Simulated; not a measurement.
Values are calculated unless marked as measured or tabulated.
Problem. Coherent X-ray form factor from a spherical all-electron density. Code: a radial shooting solver on a logarithmic mesh with Libxc functionals. Model: scalar-relativistic Kohn-Sham, LDA (Slater exchange, Perdew-Wang correlation), spin-polarised, spherical densities, finite nucleus; Fermi nuclear charge, rms radius of each element as measured or else 0.836 A^(1/3) + 0.57 fm.

sin(theta)/lambda (1/angstrom),f0 (electrons)
0.05,90.236
0.1,86.186
0.15,81.574
0.2,77.025
0.25,72.667
0.3,68.582
0.4,61.397
0.5,55.389
0.6,50.235
0.8,41.809
1,35.379
1.25,29.187
1.5,24.275
2,17.608

The species is in the configuration that NIST lists as its ground one. Which atom or ion scatters so?

Solution. Neutral uranium, [Rn] 5f3 6d1 7s2. Extrapolating in s^2 from the first two rows gives f0(0) = 91.6, near the electron count 92; among species with that count, the fall with angle is slower the higher Z, and the table is that of Z = 92; from so few rows the species is fixed only to a neighbour or two.

Run time: the calculation behind this took 4.8 s on one thread (processor not recorded).
